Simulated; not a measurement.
```yaml
crystal:
  periodic: [false, false, false]
  atoms:
    - {symbol: Cu, position_ang: [0.119771, 0.050387, -2.155866]}
    - {symbol: N, position_ang: [0.117778, 0.052095, -0.331375]}
    - {symbol: C, position_ang: [0.120641, 0.056169, 0.842337]}
    - {symbol: C, position_ang: [0.130459, 0.065573, 2.292500]}
    - {symbol: H, position_ang: [1.036363, 0.586079, 2.664458]}
    - {symbol: H, position_ang: [0.132052, -0.970083, 2.689844]}
    - {symbol: H, position_ang: [-0.763326, 0.592704, 2.684489]}
    - {symbol: S, position_ang: [0.170457, 0.072477, -4.297006]}
    - {symbol: H, position_ang: [-1.064186, -0.505391, -4.389383]}
basis:
  gaussian: {orbitals: 6-31G}
total_charge: 1
magnetization: {spin_polarized: true, initial_magnetization: 1}
hamiltonian: {xc: {name: HF}}
correlation: {active_space: {window: {electrons: 6, orbitals: 2}}}
scf: {omitted_lower_state_checks: [starts]}
output: {forces: true}
```

```sh
$ dft run in.yaml --threads 4 --pin off --events-out ev --progress --plain --max-ram 3916MiB
```

**Question.** Predict how the program answers.

**Answer.** The input was rejected before any iteration.
```
Error: invalid value for `correlation.active_space`: it starts from restricted Hartree–Fock orbitals; set hamiltonian.xc: hf without magnetization.spin_polarized
```

The run behind this (9 atoms in its input) lasted 0.05 s of wall time on 4 threads of Arm Neoverse V2. The host was shared, and the program was a development build.
